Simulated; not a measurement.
`O[B](Cl)[GaH2]` + `B1CN1` → `[GaH2][N]1BC1` + `OBCl` at 298.15 K and 1 bar (cleavage of the Ga–B bond).

Isolated molecules relaxed with PBE0-D4/def2-TZVP; ΔE leaves out vibrations. CBS: MP2 limit from def2 TZ/QZ plus the TZ coupled-cluster correction, frozen cores. This one scheme is used for every species. For Ga outer-core shells are correlated without core-valence functions, which leaves a few kJ/mol of doubt a bond. Scalar relativity is left out up to krypton. One conformer a species, not always the lowest.

```json
{"species": "`O[B](Cl)[GaH2]`", "CCSD(T)/CBS energy (Eh)": "-2485.55917", "H − E (kJ/mol)": "106.2", "S (J/(mol·K))": "337.6"}
{"species": "`B1CN1`", "CCSD(T)/CBS energy (Eh)": "-119.91915", "H − E (kJ/mol)": "153.4", "S (J/(mol·K))": "254.8"}
{"species": "`[GaH2][N]1BC1`", "CCSD(T)/CBS energy (Eh)": "-2044.47092", "H − E (kJ/mol)": "169.3", "S (J/(mol·K))": "320.6"}
{"species": "`OBCl`", "CCSD(T)/CBS energy (Eh)": "-561.03999", "H − E (kJ/mol)": "87.8", "S (J/(mol·K))": "264.5"}
```

H − E and S are ideal-gas, rigid-rotor, harmonic terms from PBE0-D4/def2-TZVP, for one conformer and one mirror image of each species. 1 Eh = 2625.50 kJ/mol, R = 8.31446 J/(mol·K).

Task: By hand: ΔE, ΔH, ΔS and ΔG.

Result: ΔE = (-2044.47092) + (-561.03999) − (-2485.55917) − (-119.91915) = -0.03259 Eh = -85.6 kJ/mol. Δ(H − E) = 169.3 + 87.8 − 106.2 − 153.4 = -2.5, so ΔH = -88.1 kJ/mol. ΔS = 320.6 + 264.5 − 337.6 − 254.8 = -7.3 J/(mol·K). ΔG = -88.1 − 298.15 × (-7.3)/1000 = -85.9 kJ/mol.

Task: By hand: the equilibrium constant, and the temperature at which ΔG would vanish if ΔH and ΔS stayed fixed.

Result: log₁₀ K = −ΔG/(RT ln 10) = 15.0. ΔG = 0 at ΔH/ΔS = 12068 K, far beyond where these terms or the molecules hold.

The number of gas molecules stays the same, so ΔS is small and ΔH decides. A doubt of 5 kJ/mol in ΔE shifts log₁₀ K by 0.9 here. Other conformers and mirror images would add mixing entropy, several J/(mol·K) or more a flexible species. These are equilibria of isolated gas molecules and say nothing of rates. Largest T1 diagnostic: 0.014 (customary marks: 0.02 for closed shells, 0.045 for open ones).

Wall-clock times of runs on species here (5 to 9 atoms): PBE0-D4/def2-TZVP relaxation (4 runs), 7 to 68 s each; PBE0-D4/def2-TZVP vibrational analysis (4 runs), 29 s to 3.1 min each. They ran on 2 to 4 threads of Arm Neoverse V1 or Intel Xeon Platinum 8581C (where recorded). Some hosts were shared, so the times are rough. The program was a development build.
